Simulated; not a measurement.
Results of a calculation; reference values are marked as such.
Species: Kr+. Configuration: [Ar] 3d9.5 4s2 4p5.5 (fractional occupations, a model configuration). Code: a radial shooting solver on a logarithmic mesh with Libxc functionals. Model: non-relativistic Kohn-Sham, PBE, spin-polarised, spherical densities, point nucleus; open shells are filled with parallel spins first.

Local quantities along the radius. ELF = 1/(1 + alpha^2) is the electron localisation function; alpha = (tau - tau_W)/tau_unif compares the Pauli kinetic energy density with that of the uniform gas (summed over spins); -r V(r) is the screened charge that the Kohn-Sham potential of spin up presents (atomic units); s = |grad rho|/(2 (3 pi^2)^(1/3) rho^(4/3)) is the reduced gradient.

| r (bohr) | ELF | alpha | -r V(r) | s |
|---|---|---|---|---|
| 0.001392 | 1.000 | 0.01689 | 35.82 | 0.3782 |
| 0.001812 | 1.000 | 0.01758 | 35.76 | 0.3820 |
| 0.00236 | 1.000 | 0.01854 | 35.68 | 0.3870 |
| 0.003097 | 1.000 | 0.01991 | 35.56 | 0.3938 |
| 0.004033 | 1.000 | 0.02181 | 35.42 | 0.4025 |
| 0.005252 | 0.999 | 0.02456 | 35.23 | 0.4142 |
| 0.006838 | 0.999 | 0.02867 | 34.99 | 0.4297 |
| 0.008904 | 0.999 | 0.03510 | 34.68 | 0.4506 |
| 0.01169 | 0.998 | 0.04611 | 34.26 | 0.4798 |
| 0.01522 | 0.996 | 0.06519 | 33.74 | 0.5183 |
| 0.01982 | 0.990 | 0.1020 | 33.09 | 0.5700 |
| 0.0258 | 0.969 | 0.1803 | 32.28 | 0.6367 |
| 0.0336 | 0.884 | 0.3616 | 31.28 | 0.7104 |
| 0.0441 | 0.616 | 0.7895 | 30.03 | 0.7464 |
| 0.05743 | 0.337 | 1.403 | 28.58 | 0.6334 |
| 0.07478 | 0.331 | 1.423 | 26.89 | 0.3891 |
| 0.09737 | 0.573 | 0.8638 | 25.00 | 0.2872 |
| 0.1278 | 0.768 | 0.5499 | 22.77 | 0.3741 |
| 0.1664 | 0.735 | 0.6000 | 20.36 | 0.5336 |
| 0.2167 | 0.412 | 1.196 | 17.77 | 0.6169 |
| 0.2822 | 0.266 | 1.659 | 15.05 | 0.3497 |
| 0.3674 | 0.571 | 0.8666 | 12.43 | 0.2175 |
| 0.4823 | 0.774 | 0.5405 | 9.806 | 0.3825 |
| 0.628 | 0.707 | 0.6440 | 7.588 | 0.6418 |
| 0.8177 | 0.334 | 1.412 | 5.782 | 0.8818 |
| 1.065 | 0.207 | 1.956 | 4.365 | 0.5873 |
| 1.387 | 0.666 | 0.7085 | 3.406 | 0.4473 |
| 1.82 | 0.846 | 0.4268 | 2.594 | 0.7407 |
| 2.37 | 0.748 | 0.5806 | 2.006 | 1.288 |
| 3.086 | 0.404 | 1.215 | 1.628 | 2.414 |
| 4.018 | 0.070 | 3.638 | 1.462 | 5.303 |
| 5.232 | 0.003 | 17.03 | 1.252 | 14.87 |

On this mesh the ELF has minima near r = 0.065, 0.28, 0.94 bohr, which separate the shells, and maxima near 0.15 (0.78), 0.48 (0.77), 1.8 (0.85).

Time and hardware: the calculation behind this took 0.23 s of wall time on one thread of Arm Neoverse N1. The host was shared with other jobs.
